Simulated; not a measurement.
Values are calculated unless marked as measured or tabulated.
Question: Spin polarisation of the 7s1 shell in No+. Start: [Rn] 5f14 7s(up 0.5, down 0.5); electrons of 7s are moved from spin down to spin up, other shells keep equal spins. Code: a radial shooting solver on a logarithmic mesh with Libxc functionals. Model: non-relativistic Kohn-Sham, PBEsol, spin-polarised, spherical densities, point nucleus. Estimate the energy gained and the exchange splitting at a moment of 0.75 Bohr magnetons.

Answer: At moment 0.75 the spin-polarisation energy is -0.119 eV and the 7s exchange splitting 0.609 eV, that is 0.813 eV per Bohr magneton; E = -I m^2/4 would give I = 0.843 eV.

Cost: two timed runs behind this took 0.27 s of wall time each, on one thread (processor not recorded).
